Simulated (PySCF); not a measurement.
PySCF input for C4H7FSi, SMILES C(=C/C=C)/[SiH2]F, PBE/def2-TZVP. Geometry optimised at B3LYP-D3(BJ)/def2-SVP. The structure was generated by enumeration; whether it is a known compound was not checked. One conformer was computed; it need not be the lowest.

```python
import numpy as np
from pyscf import gto, scf, dft, lo
from pyscf.data import radii
from pyscf.prop.polarizability import rks as pol

mol = gto.M(
    atom='''
    C    -0.38173283    3.28411011    0.00000000
    C    -0.34368532    1.94167305    0.00000000
    C     0.88750030    1.16190053    0.00000000
    C     0.95417579   -0.18721292   -0.00000000
    Si   -0.49104500   -1.36383445   -0.00000000
    F     0.13023030   -2.87323082   -0.00000000
    H     0.53914874    3.87592013    0.00000000
    H    -1.32693806    3.83174210    0.00000000
    H    -1.29127841    1.38784889    0.00000000
    H     1.81566700    1.74840836    0.00000000
    H     1.94994124   -0.64837912   -0.00000000
    H    -1.34076544   -1.22280270    1.21499693
    H    -1.34076544   -1.22280270   -1.21499693
    ''',
    basis='def2-TZVP',
    charge=0,
    spin=0,
    symmetry=True,
    max_memory=1600,
    verbose=4,
)
mf = dft.RKS(mol, xc='pbe').density_fit(auxbasis='def2-universal-jkfit')
mf.grids.level = 3
mf.conv_tol = 1e-10
mf.max_cycle = 100
mf.kernel()
mf.analyze()

# [left out here: the lines that compute and print the populations, bond orders and multipoles]
```

Output:

```
PySCF version 2.14.0

[INPUT] verbose = 4
[INPUT] num. atoms = 13
[INPUT] num. electrons = 54
[INPUT] charge = 0
[INPUT] spin (= nelec alpha-beta = 2S) = 0
[INPUT] symmetry True subgroup None
[INPUT] Mole.unit = angstrom
[INPUT] Symbol           X                Y                Z      unit          X                Y                Z       unit  Magmom
[INPUT]  1 C     -0.381732830000   3.284110110000   0.000000000000 AA   -0.721370501455   6.206068670815   0.000000000000 Bohr   0.0
[INPUT]  2 C     -0.343685320000   1.941673050000   0.000000000000 AA   -0.649471127834   3.669230287949   0.000000000000 Bohr   0.0
[INPUT]  3 C      0.887500300000   1.161900530000   0.000000000000 AA    1.677132502469   2.195673785687   0.000000000000 Bohr   0.0
[INPUT]  4 C      0.954175790000  -0.187212920000   0.000000000000 AA    1.803130917791  -0.353781145780   0.000000000000 Bohr   0.0
[INPUT]  5 Si    -0.491045000000  -1.363834450000   0.000000000000 AA   -0.927940564837  -2.577273589747   0.000000000000 Bohr   0.0
[INPUT]  6 F      0.130230300000  -2.873230820000   0.000000000000 AA    0.246099600120  -5.429619342459   0.000000000000 Bohr   0.0
[INPUT]  7 H      0.539148740000   3.875920130000   0.000000000000 AA    1.018843459004   7.324427526389   0.000000000000 Bohr   0.0
[INPUT]  8 H     -1.326938060000   3.831742100000   0.000000000000 AA   -2.507549517662   7.240943148966   0.000000000000 Bohr   0.0
[INPUT]  9 H     -1.291278410000   1.387848890000   0.000000000000 AA   -2.440162545464   2.622654304382   0.000000000000 Bohr   0.0
[INPUT] 10 H      1.815667000000   1.748408360000   0.000000000000 AA    3.431113363411   3.304012954300   0.000000000000 Bohr   0.0
[INPUT] 11 H      1.949941240000  -0.648379120000   0.000000000000 AA    3.684854902595  -1.225258961687   0.000000000000 Bohr   0.0
[INPUT] 12 H     -1.340765440000  -1.222802700000   1.214996930000 AA   -2.533679478882  -2.310762207379   2.296011439887 Bohr   0.0
[...]
MO #230 (A' #157), energy= 21.8152214358211 occ= 0
MO #231 (A' #158), energy= 21.9665567100363 occ= 0
MO #232 (A' #159), energy= 22.3082699798356 occ= 0
MO #233 (A' #160), energy= 22.4737675291958 occ= 0
MO #234 (A' #161), energy= 56.4472433657582 occ= 0
 ** Mulliken pop on meta-lowdin orthogonal AOs  **
 ** Mulliken pop  **
pop of  0 C 1s            1.99985
pop of  0 C 2s            1.03383
pop of  0 C 3s            0.00373
pop of  0 C 4s            0.00050
pop of  0 C 5s            0.00005
pop of  0 C 2px           1.12174
pop of  0 C 2py           1.07414
pop of  0 C 2pz           0.98756
pop of  0 C 3px           0.00384
pop of  0 C 3py           0.00538
pop of  0 C 3pz           0.00355
pop of  0 C 4px           0.00024
pop of  0 C 4py           0.00103
pop of  0 C 4pz           0.00054
pop of  0 C 3dxy          0.00071
pop of  0 C 3dyz          0.00039
pop of  0 C 3dz^2         0.00200
pop of  0 C 3dxz          0.00004
pop of  0 C 3dx2-y2       0.00197
pop of  0 C 4dxy          0.00058
pop of  0 C 4dyz          0.00009
pop of  0 C 4dz^2         0.00004
pop of  0 C 4dxz          0.00001
pop of  0 C 4dx2-y2       0.00004
pop of  0 C 4f-3          0.00107
pop of  0 C 4f-2          0.00001
pop of  0 C 4f-1          0.00045
pop of  0 C 4f+0          0.00021
pop of  0 C 4f+1          0.00044
pop of  0 C 4f+2          0.00000
pop of  0 C 4f+3          0.00009
pop of  1 C 1s            1.99985
pop of  1 C 2s            0.98532
pop of  1 C 3s            0.00397
pop of  1 C 4s            0.00030
pop of  1 C 5s            0.00006
pop of  1 C 2px           1.05106
pop of  1 C 2py           1.05833
pop of  1 C 2pz           0.98467
pop of  1 C 3px           0.00416
pop of  1 C 3py           0.00423
pop of  1 C 3pz           0.00098
pop of  1 C 4px           0.00051
pop of  1 C 4py           0.00103
pop of  1 C 4pz           0.00022
pop of  1 C 3dxy          0.00085
pop of  1 C 3dyz          0.00093
pop of  1 C 3dz^2         0.00200
pop of  1 C 3dxz          0.00023
pop of  1 C 3dx2-y2       0.00119
pop of  1 C 4dxy          0.00051
pop of  1 C 4dyz          0.00004
pop of  1 C 4dz^2         0.00008
pop of  1 C 4dxz          0.00002
pop of  1 C 4dx2-y2       0.00041
pop of  1 C 4f-3          0.00104
pop of  1 C 4f-2          0.00001
pop of  1 C 4f-1          0.00054
pop of  1 C 4f+0          0.00028
pop of  1 C 4f+1          0.00042
pop of  1 C 4f+2          0.00006
pop of  1 C 4f+3          0.00014
pop of  2 C 1s            1.99985
pop of  2 C 2s            0.98912
pop of  2 C 3s            0.00371
pop of  2 C 4s            0.00042
pop of  2 C 5s            0.00007
pop of  2 C 2px           1.05533
pop of  2 C 2py           1.05637
pop of  2 C 2pz           0.95181
pop of  2 C 3px           0.00369
pop of  2 C 3py           0.00441
pop of  2 C 3pz           0.00084
pop of  2 C 4px           0.00057
pop of  2 C 4py           0.00096
pop of  2 C 4pz           0.00021
pop of  2 C 3dxy          0.00085
pop of  2 C 3dyz          0.00096
pop of  2 C 3dz^2         0.00191
pop of  2 C 3dxz          0.00023
pop of  2 C 3dx2-y2       0.00128
pop of  2 C 4dxy          0.00050
pop of  2 C 4dyz          0.00003
pop of  2 C 4dz^2         0.00006
pop of  2 C 4dxz          0.00003
pop of  2 C 4dx2-y2       0.00041
pop of  2 C 4f-3          0.00098
pop of  2 C 4f-2          0.00001
pop of  2 C 4f-1          0.00052
pop of  2 C 4f+0          0.00024
pop of  2 C 4f+1          0.00041
pop of  2 C 4f+2          0.00007
pop of  2 C 4f+3          0.00016
pop of  3 C 1s            1.99985
pop of  3 C 2s            1.07146
pop of  3 C 3s            0.00302
pop of  3 C 4s            0.00186
pop of  3 C 5s            0.00020
pop of  3 C 2px           1.16410
pop of  3 C 2py           1.10085
pop of  3 C 2pz           1.02036
pop of  3 C 3px           0.00277
pop of  3 C 3py           0.00365
pop of  3 C 3pz           0.00478
pop of  3 C 4px           0.00056
pop of  3 C 4py           0.00133
pop of  3 C 4pz           0.00038
pop of  3 C 3dxy          0.00117
pop of  3 C 3dyz          0.00017
pop of  3 C 3dz^2         0.00228
pop of  3 C 3dxz          0.00031
pop of  3 C 3dx2-y2       0.00146
pop of  3 C 4dxy          0.00057
pop of  3 C 4dyz          0.00029
pop of  3 C 4dz^2         0.00016
pop of  3 C 4dxz          0.00014
pop of  3 C 4dx2-y2       0.00052
pop of  3 C 4f-3          0.00100
pop of  3 C 4f-2          0.00003
pop of  3 C 4f-1          0.00055
pop of  3 C 4f+0          0.00033
pop of  3 C 4f+1          0.00049
pop of  3 C 4f+2          0.00003
pop of  3 C 4f+3          0.00022
pop of  4 Si 1s           1.99998
pop of  4 Si 2s           1.99956
pop of  4 Si 3s           1.02143
pop of  4 Si 4s           0.00594
pop of  4 Si 5s           0.00040
pop of  4 Si 2px          1.99979
pop of  4 Si 2py          1.99978
pop of  4 Si 2pz          1.99980
pop of  4 Si 3px          0.71484
pop of  4 Si 3py          0.42234
pop of  4 Si 3pz          0.85765
pop of  4 Si 4px          0.01090
pop of  4 Si 4py          0.01128
pop of  4 Si 4pz          0.01157
pop of  4 Si 5px          0.00102
pop of  4 Si 5py          0.00205
pop of  4 Si 5pz          0.00044
pop of  4 Si 6px          0.00013
pop of  4 Si 6py          0.00018
pop of  4 Si 6pz          0.00008
pop of  4 Si 3dxy         0.01015
pop of  4 Si 3dyz         0.01311
pop of  4 Si 3dz^2        0.00459
pop of  4 Si 3dxz         0.01125
pop of  4 Si 3dx2-y2      0.00628
pop of  4 Si 4dxy         0.00269
pop of  4 Si 4dyz         0.00063
pop of  4 Si 4dz^2        0.00200
pop of  4 Si 4dxz         0.00273
pop of  4 Si 4dx2-y2      0.00351
pop of  4 Si 4f-3         0.00057
pop of  4 Si 4f-2         0.00027
pop of  4 Si 4f-1         0.00018
pop of  4 Si 4f+0         0.00025
pop of  4 Si 4f+1         0.00099
pop of  4 Si 4f+2         0.00009
pop of  4 Si 4f+3         0.00064
pop of  5 F 1s            1.99995
pop of  5 F 2s            1.84762
pop of  5 F 3s            0.00139
pop of  5 F 4s            0.00049
pop of  5 F 5s            0.00004
pop of  5 F 2px           1.90187
pop of  5 F 2py           1.79258
pop of  5 F 2pz           1.92723
pop of  5 F 3px           0.00223
pop of  5 F 3py           0.00082
pop of  5 F 3pz           0.00272
pop of  5 F 4px           0.00022
pop of  5 F 4py           0.00066
pop of  5 F 4pz           0.00010
pop of  5 F 3dxy          0.00240
pop of  5 F 3dyz          0.00148
pop of  5 F 3dz^2         0.00105
pop of  5 F 3dxz          0.00026
pop of  5 F 3dx2-y2       0.00243
pop of  5 F 4dxy          0.00042
pop of  5 F 4dyz          0.00024
pop of  5 F 4dz^2         0.00020
pop of  5 F 4dxz          0.00004
pop of  5 F 4dx2-y2       0.00043
pop of  5 F 4f-3          0.00006
pop of  5 F 4f-2          0.00002
pop of  5 F 4f-1          0.00005
pop of  5 F 4f+0          0.00002
pop of  5 F 4f+1          0.00001
pop of  5 F 4f+2          0.00002
pop of  5 F 4f+3          0.00009
pop of  6 H 1s            0.86796
pop of  6 H 2s            0.00472
pop of  6 H 3s            0.00263
pop of  6 H 2px           0.00049
pop of  6 H 2py           0.00025
pop of  6 H 2pz           0.00024
pop of  7 H 1s            0.86043
pop of  7 H 2s            0.00497
pop of  7 H 3s            0.00270
pop of  7 H 2px           0.00052
pop of  7 H 2py           0.00021
pop of  7 H 2pz           0.00025
pop of  8 H 1s            0.87630
pop of  8 H 2s            0.00452
pop of  8 H 3s            0.00245
pop of  8 H 2px           0.00065
pop of  8 H 2py           0.00015
pop of  8 H 2pz           0.00019
pop of  9 H 1s            0.87412
pop of  9 H 2s            0.00478
pop of  9 H 3s            0.00272
pop of  9 H 2px           0.00057
pop of  9 H 2py           0.00023
pop of  9 H 2pz           0.00016
pop of  10 H 1s           0.85401
pop of  10 H 2s           0.00476
pop of  10 H 3s           0.00267
pop of  10 H 2px          0.00051
pop of  10 H 2py          0.00016
pop of  10 H 2pz          0.00025
pop of  11 H 1s           1.09629
pop of  11 H 2s           0.00354
pop of  11 H 3s           0.00118
pop of  11 H 2px          0.00119
pop of  11 H 2py          0.00026
pop of  11 H 2pz          0.00291
pop of  12 H 1s           1.09629
pop of  12 H 2s           0.00354
pop of  12 H 3s           0.00118
pop of  12 H 2px          0.00119
pop of  12 H 2py          0.00026
pop of  12 H 2pz          0.00291
 [note: PySCF takes these on meta-Lowdin orbitals]
 ** Mulliken atomic charges  **
charge of    0C =     -0.24412
charge of    1C =     -0.10344
charge of    2C =     -0.07599
charge of    3C =     -0.38489
charge of    4Si =      0.88090
charge of    5F =     -0.48715
charge of    6H =      0.12371
charge of    7H =      0.13091
charge of    8H =      0.11575
charge of    9H =      0.11742
charge of   10H =      0.13765
charge of   11H =     -0.10537
charge of   12H =     -0.10537
Dipole moment(X, Y, Z, Debye):  0.00091,  2.24972, -0.00000
Mulliken charges [-0.2599 -0.0395 -0.1083 -0.2279  0.4364 -0.2986  0.1193  0.1275  0.1044
  0.1036  0.1245 -0.0407 -0.0407] spin [0. 0. 0. 0. 0. 0. 0. 0. 0. 0. 0. 0. 0.]
lowdin charges [-0.1799 -0.1908 -0.1677 -0.2765  0.1896 -0.0053  0.1273  0.1271  0.1506
  0.1484  0.1496 -0.0362 -0.0362] spin [0. 0. 0. 0. 0. 0. 0. 0. 0. 0. 0. 0. 0.]
meta_lowdin charges [-0.2441 -0.1034 -0.076  -0.3849  0.8809 -0.4872  0.1237  0.1309  0.1157
  0.1174  0.1376 -0.1054 -0.1054] spin [0. 0. 0. 0. 0. 0. 0. 0. 0. 0. 0. 0. 0.]
IAO charges [-0.2987 -0.1358 -0.1084 -0.4673  1.0413 -0.5233  0.1523  0.1604  0.1437
  0.1466  0.1678 -0.1393 -0.1393] spin [0. 0. 0. 0. 0. 0. 0. 0. 0. 0. 0. 0. 0.]
bond order C1-C2: Mayer 1.823, Wiberg (Lowdin) 2.084
bond order C1-C3: Mayer 0.042, Wiberg (Lowdin) 0.257
bond order C2-C3: Mayer 1.103, Wiberg (Lowdin) 1.326
bond order C1-C4: Mayer 0.131, Wiberg (Lowdin) 0.113
bond order C2-C4: Mayer 0.006, Wiberg (Lowdin) 0.239
bond order C3-C4: Mayer 1.766, Wiberg (Lowdin) 1.979
bond order C3-Si5: Mayer 0.067, Wiberg (Lowdin) 0.239
bond order C4-Si5: Mayer 1.020, Wiberg (Lowdin) 1.143
bond order Si5-F6: Mayer 1.105, Wiberg (Lowdin) 1.710
bond order C1-H7: Mayer 0.948, Wiberg (Lowdin) 0.885
bond order C2-H7: Mayer 0.005, Wiberg (Lowdin) 0.114
bond order C1-H8: Mayer 0.949, Wiberg (Lowdin) 0.893
bond order C2-H8: Mayer 0.013, Wiberg (Lowdin) 0.117
bond order C1-H9: Mayer 0.005, Wiberg (Lowdin) 0.110
bond order C2-H9: Mayer 0.933, Wiberg (Lowdin) 0.805
bond order C3-H10: Mayer 0.931, Wiberg (Lowdin) 0.812
bond order C4-H10: Mayer 0.014, Wiberg (Lowdin) 0.109
bond order C3-H11: Mayer 0.000, Wiberg (Lowdin) 0.117
bond order C4-H11: Mayer 0.923, Wiberg (Lowdin) 0.827
bond order Si5-H12: Mayer 0.915, Wiberg (Lowdin) 0.929
bond order Si5-H13: Mayer 0.915, Wiberg (Lowdin) 0.929
dipole / D [9.0000e-04 2.2497e+00 0.0000e+00] traceless quadrupole (Buckingham) / D A [[ 5.4985  0.6404 -0.    ]
 [ 0.6404 -2.0694 -0.    ]
 [-0.     -0.     -3.4292]]
ESP charges [-0.4956  0.0813 -0.2243 -0.2545  0.4885 -0.2574  0.2039  0.1974  0.1053
  0.1668  0.1582 -0.0848 -0.0848]
Isotropic polarizability 80.390649523
Polarizability anisotropy 61.2165979656
 [note: in bohr^3; PySCF takes this from the diagonal elements only, leaving out the xy element of -3.88, so the full anisotropy is slightly larger]
```

The run converged.
